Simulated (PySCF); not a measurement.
# ThO2 relaxed at several levels

Computed with PySCF 2.14.0, def2-SVP on the ligands, density fitting, scalar-relativistic core potentials, no spin-orbit coupling, vacuum. Each row is relaxed at its own level from the same template. Distances are means of the shortest metal–ligand contacts, charges and spins Mulliken's.

```tsv
level	basis on the metal	point group	M–O (Å)	charge on M (e)	dipole (D)	HOMO–LUMO gap (eV)	unstable modes (below −25 cm⁻¹)
BP86	Stuttgart RSC 1997 with ECP60	C2v	1.907	0.83	6.48	2.48	0
```

**Question.** What does the calculation give for PBE0, Stuttgart RSC 1997 with ECP60?

**Answer.** point group: C2v, M–O (Å): 1.889, charge on M (e): 1.00, dipole (D): 6.78, HOMO–LUMO gap (eV): 4.33, unstable modes (below −25 cm⁻¹): 0.
```xyz
3

Th    0.0276    0.4884    0.0000
O    -0.0270   -0.4766    1.6231
O    -0.0270   -0.4766   -1.6231
```

Moved off a saddle point of the template and relaxed again: BP86, PBE0. One start shape was tried for each, so a minimum needn't be the lowest isomer.

Cost: 6 timed runs behind this (inputs of 3 atoms) took 11 to 52 s of wall time each (median 32 s), on 2 threads of AMD EPYC 9R14 (Zen 4) or Intel Xeon Platinum 8375C (Ice Lake). The hosts were shared, so the times are rough.
